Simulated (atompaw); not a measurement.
**Scattering properties, PAW (atompaw) potential for indium (In)**

indium, PAW, made with atompaw 4.2.0.5 (PBEsol, scalar-relativistic). Core [Kr] 4d10, reference 5s2 5p1. Waves: 5s (bound): rc 1.90 bohr; 5s channel at 1 Ry: rc 3.00 bohr; 5p (bound): rc 3.00 bohr; 5p channel at 0.45 Ry: rc 3.00 bohr. Local part: troulliermartins scheme with l = 2 at -0.5 Ry, radius 2.85 bohr. Core correction: smooth core density matched at 2.35 bohr. Augmentation charge: besselshape compensation charge, radius 2.70 bohr; PAW radius 3.00 bohr; waves and projectors: custom polynom2 7 10 vanderbiltortho.

The phase is arctan(r·u′/u) with u = r·R(r), unwrapped; energies in Ry, scanned from -3 to 5 Ry. A pole is an energy at which the radial function vanishes at the test radius. The pseudo phase is shifted by a multiple of π to meet the all-electron one at the reference energy, and phase errors are pseudo minus all-electron; the curves can meet again beyond the range given. Levels narrower than the energy grid can be missing from the lists of poles.

**Question.** For each channel, where are the poles, and over which energies does the pseudopotential scatter like the atom?

**Answer.**

```csv
channel,radius (bohr),reference energy (Ry),"poles, all-electron","poles, pseudo",unbroken range about the reference energy with phases within 0.05 rad,phase error 1 Ry above the reference energy (rad)
s,3.00,-0.61,0.23,"-0.52, 0.25",-0.8 to -0.6,-3.138
p,3.00,-0.19,1.23,"1.22, 2.11",below 1.9,-0.000
```

Note: ghost state, extra bound levels that the all-electron valence spectrum of the same l lacks: s at -7.0 eV. A true bound ghost makes a file unfit for plane-wave use.

Phases in the p channel:

```csv
E (Ry),all-electron,pseudo
-3.00,1.359,1.359
-2.76,1.348,1.348
-2.52,1.335,1.335
-2.28,1.319,1.319
-2.04,1.299,1.299
-1.80,1.275,1.275
-1.56,1.243,1.243
-1.32,1.199,1.199
-1.08,1.134,1.134
-0.84,1.030,1.030
-0.60,0.838,0.838
-0.36,0.416,0.416
-0.12,-0.378,-0.378
0.12,-0.987,-0.987
0.36,-1.262,-1.262
0.60,-1.401,-1.401
0.84,-1.485,-1.485
1.08,-1.543,-1.543
1.32,-1.587,-1.588
1.56,-1.625,-1.628
1.80,-1.659,-1.672
2.04,-1.694,-2.224
2.28,-1.730,-4.823
2.52,-1.772,-4.869
2.76,-1.823,-4.911
3.00,-1.894,-4.958
3.24,-2.000,-5.017
3.48,-2.182,-5.097
3.72,-2.543,-5.217
3.96,-3.212,-5.414
4.20,-3.848,-5.764
4.44,-4.177,-6.325
4.68,-4.344,-6.869
4.92,-4.442,-7.199
```

Cost: the atompaw run behind this took 5.5 s on one thread (processor not recorded).
